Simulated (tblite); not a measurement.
C9H10O2.
Geometry (GFN2-xTB, Å), atoms numbered from 1 in this order:
```
atom  x, y, z in Å
C1     3.8532   -0.2410    0.1153
O2     2.7319   -1.0626   -0.1130
C3     1.4935   -0.5236   -0.0039
C4     0.4263   -1.3973   -0.2398
C5    -0.8753   -0.9600   -0.1576
C6    -1.1567    0.3706    0.1639
C7    -2.5247    0.9249    0.2711
C8    -3.6753   -0.0194    0.0152
O9    -2.7161    2.0891    0.5520
C10   -0.0860    1.2331    0.3978
C11    1.2225    0.8045    0.3188
H12    4.7219   -0.8821   -0.0266
H13    3.8952    0.5880   -0.5981
H14    3.8584    0.1553    1.1355
H15    0.6561   -2.4219   -0.4878
H16   -1.6720   -1.6622   -0.3460
H17   -3.6118   -0.4233   -0.9925
H18   -4.6116    0.5213    0.1274
H19   -3.6488   -0.8435    0.7243
H20   -0.3089    2.2602    0.6463
H21    2.0192    1.5068    0.5077
```

Computed with GFN2-xTB (tblite): harmonic, unscaled wavenumbers at the GFN2-xTB geometry, gas phase. Errors from tens to a few hundred cm⁻¹ against measured bands are possible. One conformer, not necessarily the lowest.

Harmonic wavenumbers (cm⁻¹): 35.0, 71.9, 128.8, 162.3, 183.2, 221.1, 255.7, 285.8, 323.6, 378.0, 414.9, 472.6, 500.3, 555.4, 573.6, 605.5, 684.1, 693.4, 810.5, 829.0, 858.3, 913.4, 923.1, 978.7, 987.1, 998.8, 1061.0, 1095.8, 1120.4, 1132.0, 1160.0, 1184.8, 1243.4, 1269.0, 1274.3, 1339.6, 1363.9, 1401.1, 1416.0, 1460.7, 1467.2, 1470.1, 1479.8, 1483.5, 1565.0, 1592.2, 1718.5, 2938.2, 2950.4, 3028.1, 3030.4, 3032.8, 3054.4, 3092.4, 3097.0, 3104.2, 3107.9.

A = 3367, B = 574.6, C = 493.9 MHz; mass 150.068 u (most abundant isotopes); point group Cs, symmetry number 1.

Task: What is the zero-point energy?

Result: ½Σν̃ = 36289 cm⁻¹ = 103.76 kcal/mol.

Task: What is S at 400 K and 1 bar for an ideal gas of classical rigid rotors and harmonic oscillators?

Result: Translation 42.41, rotation 31.07, vibration 42.62: S = 116.1 cal/(mol K).

Task: And Cp and H(400 K) − H(0)?

Result: Cp = 53.45 cal/(mol K), of which vibrations give 45.50 (their classical limit is 57 R = 113.3); H(400 K) − H(0) = 12.20 kcal/mol without the zero-point energy, 9.02 from vibrations.

Task: Blend soft modes into free rotors: weight 1/[1 + (100 cm⁻¹/ν̃)⁴] for the oscillator and the rest for a rotor with moment μB/(μ + B), μ = h/(8π²ν), B = 10⁻⁴⁴ kg m². What vibrational entropy results?

Result: 39.54 cal/(mol K) in place of 42.62, which changes −T·S at 400 K by +1.23 kcal/mol.

Task: What must be added to the electronic energy to get the Gibbs energy at 400 K and 1 bar?

Result: ZPE + [H(400 K) − H(0)] − T·S = 103.76 + 12.20 − 46.44 = 69.52 kcal/mol.

Task: How do the functions run with temperature in this model?

Result: 
| T (K) | S (cal/(mol K)) | Cp (cal/(mol K)) | H − H(0) (kcal/mol) | G − H(0) (kcal/mol) | ln q(vib) |
| --- | --- | --- | --- | --- | --- |
| 50 | 60.3 | 12.9 | 0.50 | -2.51 | 0.63 |
| 100 | 71.1 | 19.0 | 1.30 | -5.81 | 1.82 |
| 298.15 | 102.2 | 41.9 | 7.33 | -23.13 | 7.23 |
| 373.15 | 112.5 | 50.5 | 10.80 | -31.18 | 9.34 |
| 500 | 129.1 | 63.3 | 18.05 | -46.52 | 12.94 |
| 750 | 158.4 | 80.9 | 36.25 | -82.55 | 19.89 |
| 1000 | 183.3 | 92.1 | 57.98 | -125.35 | 26.43 |

q(vib) and H(0) count from the zero-point level.

Task: Which modes carry the vibrational entropy at 400 K?

Result: 35.0 cm⁻¹: 6.11; 71.9 cm⁻¹: 4.68; 128.8 cm⁻¹: 3.53; 162.3 cm⁻¹: 3.08; 183.2 cm⁻¹: 2.85; 221.1 cm⁻¹: 2.49 cal/(mol K); the other 51 give 19.87 together.

Hindered rotation and anharmonicity are outside this model. Other conformers, if any are populated, would add a mixing term that is left out.

Timing: the GFN2-xTB harmonic vibrations run behind this (21 atoms in its input) took 0.65 s on 2 threads of Intel Xeon 6975P-C. The host was shared, so the time is rough.
